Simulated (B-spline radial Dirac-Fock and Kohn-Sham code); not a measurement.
# How the binding energies of Es⁺ add up

System: einsteinium as Es⁺, configuration [Rn] 5f9 6d2 7s1 (not the ground configuration); nuclear rms radius 5.8505 fm (A = 252).

Level of theory: relaxed Dirac-Fock hole states (ΔSCF) with Breit and QED corrections and a finite nucleus; a radial finite-basis atomic code. Correlation energy is missing from these numbers. Energies are counted from the vacuum level. Subshells whose hole state is unreliable or did not converge are left out.

All terms are in eV, carry their sign (relaxation lowers the binding energy) and add up to the binding energy; ⟨r⟩ is the mean radius of the orbital in the initial state.

| subshell | −ε (Koopmans) | relaxation | Breit | QED | binding energy | ⟨r⟩ (bohr) |
| --- | --- | --- | --- | --- | --- | --- |
| K | 139486.2 | -114.06 | -622.26 | -333.71 | 138416.1 | 0.012 |
| L1 | 27023.9 | -69.06 | -80.37 | -58.03 | 26816.4 | 0.050 |
| L2 | 26104.0 | -75.49 | -133.27 | -6.79 | 25888.5 | 0.040 |
| L3 | 20549.5 | -67.75 | -66.62 | -8.07 | 20407.1 | 0.052 |
| M1 | 7084.2 | -40.48 | -16.42 | -13.60 | 7013.7 | 0.131 |
| M2 | 6663.6 | -42.30 | -27.57 | -2.01 | 6591.7 | 0.123 |
| M3 | 5347.6 | -38.02 | -12.86 | -2.24 | 5294.4 | 0.143 |
| M4 | 4697.1 | -42.05 | -11.83 | 0.88 | 4644.1 | 0.123 |
| M5 | 4444.0 | -40.70 | -7.84 | 0.28 | 4395.8 | 0.129 |
| N1 | 1941.9 | -20.53 | -3.94 | -3.71 | 1913.7 | 0.284 |
| N2 | 1746.5 | -20.78 | -6.74 | -0.46 | 1718.5 | 0.281 |
| N3 | 1386.7 | -18.53 | -2.67 | -0.55 | 1365.0 | 0.318 |
| N4 | 1079.0 | -18.98 | -2.10 | 0.27 | 1058.2 | 0.312 |
| N5 | 1014.4 | -18.34 | -1.11 | 0.12 | 995.0 | 0.323 |
| N6 | 608.6 | -19.56 | -0.17 | 0.26 | 589.2 | 0.307 |
| N7 | 591.0 | -19.20 | 0.28 | 0.20 | 572.3 | 0.312 |
| O1 | 475.0 | -9.55 | -0.92 | -0.97 | 463.5 | 0.582 |
| O2 | 392.7 | -9.21 | -1.55 | -0.09 | 381.8 | 0.601 |
| O3 | 300.9 | -7.91 | -0.50 | -0.11 | 292.4 | 0.677 |
| O4 | 177.6 | -7.08 | -0.28 | 0.08 | 170.3 | 0.743 |
| O5 | 163.5 | -6.70 | -0.07 | 0.05 | 156.8 | 0.770 |
| O6,7 | 28.41 | -4.35 | 0.13 | 0.05 | 24.24 | 1.071 |
| P2 | 57.05 | -2.40 | -0.25 | -0.01 | 54.39 | 1.399 |
| P3 | 40.44 | -1.71 | -0.05 | -0.01 | 38.67 | 1.642 |
| P4,5 | 12.32 | -0.56 | 0.00 | 0.01 | 11.78 | 2.629 |
| Q1 | 13.03 | -0.20 | -0.02 | -0.02 | 12.80 | 3.441 |

For the deepest level, K (1s), the Breit terms make up -0.450 % of the binding energy, QED -0.241 % and orbital relaxation -0.082 %.

Spin-orbit splittings: 2p 5481.3 eV, 3p 1297.3 eV, 3d 248.3 eV, 4p 353.5 eV, 4d 63.14 eV, 4f 16.86 eV, 5p 89.42 eV, 5d 13.53 eV.

Values without a named source are computed, but for edge energies of neutral atoms, which are taken from tables.
